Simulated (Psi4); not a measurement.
C8H14Pt, singlet, geometry from GFN2-xTB (such geometries of metal compounds can be far from the true shape) (core potentials on Pt). Base run: M06-2X/def2-SV(P) run with Psi4 1.11.

The Psi4 input:
```
memory 2 GB

molecule mol {
0 1
Pt    0.236652    0.079652    0.018836
C    -1.321984   -1.604204    0.383480
C    -1.307243   -1.305067   -1.006125
C    -1.773179    0.019824   -1.166935
C    -2.024230    0.560029    0.115034
C    -1.762915   -0.457212    1.072968
H    -1.157421   -2.578582    0.818400
H    -1.160582   -2.021231   -1.800463
H    -1.992630    0.501222   -2.108102
H    -2.514417    1.500500    0.316542
H    -1.993795   -0.402924    2.126246
C     1.040559    1.247351    1.517854
H     0.936607    0.693753    2.455238
H     0.443548    2.161362    1.577518
H     2.086195    1.525990    1.397798
C     1.226083    1.275378   -1.337561
H     0.655546    2.204187   -1.427209
H     1.213023    0.754023   -2.298942
H     2.257406    1.526323   -1.095482
C     1.937089   -1.084791    0.115941
H     1.940928   -1.733771   -0.763950
H     1.858534   -1.704454    1.013612
H     2.883127   -0.547068    0.151628
}

set {
  basis def2-sv(p)
  reference rks
}

energy('m06-2x')
print_variables()
```

The base run was repeated with changes; each row names its change, and settings that it needs were set with it.

```
change                                        ΔE vs base (µEh)  SCF cycles  grid points  basis functions        outcome
--------------------------------------------  ----------------  ----------  -----------  ---------------  -------------
base                                                       0.0           9       481447              165      converged
guess = sapgau                                             0.0          15       481447              165      converged
cholesky_tolerance = 1e-3 (with scf_type cd)                 -           -            -              165  too little memory
basis_guess = sto-3g                                         -           -            -                -  input refused
dft_radial_points = 99                                    -107           9       632245              165      converged
dft_radial_scheme = multiexp                              -607           9       512336              165      converged
d_convergence = 1e-8                                       0.0          14       481447              165      converged
scf_type = cd                                                -           -            -              165  too little memory
e_convergence = 1e-10                                      0.0          13       481447              165      converged
```

- cholesky_tolerance = 1e-3 (with scf_type cd): ended with `Fatal Error: Disk algorithm for CD JK not implemented.`
- basis_guess = sto-3g: ended with `psi4.driver.qcdb.exceptions.BasisSetNotFound: BasisSet::construct: Unable to find a basis set for atom 1 for key BASIS among:`
- scf_type = cd: ended with `Fatal Error: Disk algorithm for CD JK not implemented.` In both cd runs this comes from the memory given to the run: scf_type cd is a valid setting, but Psi4 keeps the Cholesky vectors in memory alone.
